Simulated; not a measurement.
## Reading a saddle point

A first-order saddle point of CH6ClNSi, singlet, PBE0-D4/def2-TZVP, with one imaginary mode of 1086i cm⁻¹:

```
10
angstrom
Si 0.9291 -0.6699 -0.5303
H -0.0156 -1.0527 -1.9659
N -0.3365 0.0960 0.0568
C -0.8759 0.8588 1.1338
H -0.5355 -0.6237 -1.3737
H 1.3811 -2.0520 -0.2353
Cl 2.5767 0.2034 -1.3837
H -0.8338 0.3322 2.0956
H -0.3606 1.8187 1.2602
H -1.9291 1.0892 0.9427
```

Computed with an electronic-structure code (basis: def2-TZVPP and def2-QZVPP); correlated methods freeze the cores. Extrapolation: Hartree–Fock as exp(−7.88 √X), correlation as X^−2.97.

Question: Which contacts change along the imaginary mode, and what lies on either side? (A judgement: the text doesn't fix the answer.)

Answer: Computed: The step is CH₆ClNSi ([CH3][NH][SiH2][Cl]) → CH₄ClNSi ([CH3][N][SiH][Cl]) + H₂, with the molecules in contact on both sides. Shortening one way: H2–H5; lengthening the same way: Si1–H2, N3–H5.
```
  pair  one side (Å)  saddle (Å)  other side (Å)
 H2–H5          2.76        0.90            0.75
Si1–H2          1.48        1.76            3.27
 N3–H5          1.01        1.61            3.54
```

Question: Which side is lower, and how far does the saddle lie above each? (To be estimated.)

Answer: Computed: The side with Si1–H2, N3–H5 short is lower by 57.05 kcal/mol; the saddle lies 82.16 kcal/mol above it and 25.11 kcal/mol above the other (CCSD(T) at an estimated basis limit (MP2 extrapolated from triple and quadruple zeta, plus CCSD(T) − MP2 in triple zeta); electronic energies).

The T1 diagnostic stays at or below 0.016.

Labels in which every atom is bracketed show which atoms are joined, not bond orders.

For scale, one of the runs: CCSD(T)/def2-TZVPP, 230 basis functions, launched by `dft run in.yaml --threads 4 --pin off --events-out ev --progress --plain --max-ram 9574MiB`. The run took 23 s on 4 CPU threads of an Intel Xeon 6975P-C (shared host), with 4.2 GiB of host memory at its peak.
